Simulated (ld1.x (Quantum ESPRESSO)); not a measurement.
**actinium: PAW pseudisation with PBEsol, fully relativistic reference atom.**

ld1.x (Quantum ESPRESSO) 7.5 input, shortened:

```
&input
   title='Ac', zed=89., rel=2, dft='PBESOL', iswitch=3,
   config='[Rn] 5f0 6d1 7s0 7p0', rel_dist='average'
 /
 &inputp
   pseudotype=3, lpaw=.true., tm=.true., lloc=-1, rcloc=1.40,
   nlcc=.true., new_core_ps=.true.,
   which_augfun='BESSEL', rmatch_augfun=1.10
 /
8
6S  1  0   2.00   0.00  2.00  2.15  0.0
7S  2  0   0.00   0.00  2.00  2.15  0.0
6P  2  1   6.00   0.00  3.10  3.55  0.0
7P  3  1   0.00   0.00  3.10  3.55  0.0
6D  3  2   1.00   0.00  1.25  1.30  0.0
6D  3  2   0.00   0.80  1.25  1.30  0.0
5F  4  3   0.00   0.00  1.20  1.65  0.0
5F  4  3   0.00   0.65  1.20  1.65  0.0
 &test
   configts(1)='5f0 6s2 6p6 6d1 7s0 7p0'
 /
```

Open shells are filled in proportion to 2j + 1 (rel_dist='average').

All-electron outer shells of the reference configuration (PBEsol, scalar-relativistic, ld1.x):

| shell | level (eV) | outermost node (bohr) | outermost maximum (bohr) |
| --- | --- | --- | --- |
| 5p | -187.68 | 0.43 | 0.75 |
| 5d | -92.69 | 0.45 | 0.86 |
| 6s | -53.15 | 0.83 | 1.45 |
| 6p | -32.52 | 0.95 | 1.75 |
| 7s | -13.83 | 1.88 | 3.40 |
| 6d | -13.33 | 1.17 | 2.49 |
| 5f | -12.16 | 0.47 | 1.25 |
| 7p | -9.49 | 2.31 | 4.37 |

(1) Does the generator finish with these settings?

Results:

(1) No. ld1.x (Quantum ESPRESSO) 7.5 stopped with "run_pseudo: Errors in PS-KS equation": the pseudo-atom solver did not find the valence states with the expected number of nodes, which is the usual sign of a ghost state. Before that it printed "Warning: n=3, l=2 expected 0 nodes, found 1".

Time and hardware: the run behind this lasted 1.4 s of wall time on one thread (processor not recorded).
